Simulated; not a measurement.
Correlation energies from several functionals, in hartree. Species: Mg [Ne] 3s2; No [Rn] 5f14 7s2; Rn [Rn]; Zn2+ [Ar] 3d10. All-electron calculation, non-relativistic Kohn-Sham, exchange-only PBE, spin-polarised, spherical densities, point nucleus. Program: a radial shooting solver on a logarithmic mesh with Libxc functionals. Every spin shell is full or empty, so the densities are truly spherical. Functionals are evaluated on that one density, not self-consistently.

functional,Mg,No,Rn,Zn2+
PW92,-0.88652,-10.970,-8.9884,-2.5712
VWN5,-0.89063,-11.013,-9.0239,-2.5835
PZ,-0.88393,-10.984,-8.9988,-2.5667
Wigner,-0.60409,-5.5262,-4.6446,-1.5008
Chachiyo,-0.86940,-10.860,-8.8918,-2.5325
PBE,-0.40739,-6.6113,-5.3197,-1.3571
PBEsol,-0.48189,-7.3589,-5.9489,-1.5522
LYP,-0.46019,-5.6491,-4.6668,-1.3720
AM05,-0.79693,-10.391,-8.4779,-2.3701
OP (B88),-0.44292,-5.5633,-4.5763,-1.3330
SCAN,-0.41010,-6.6865,-5.3434,-1.3635
B95,-0.46783,-8.2674,-6.6030,-1.6291
Tao-Mo,-0.36729,-6.4925,-5.2005,-1.2946

Timing: 4 timed runs behind this needed 0.22 to 0.58 s of wall time each, on one thread (processor not recorded).
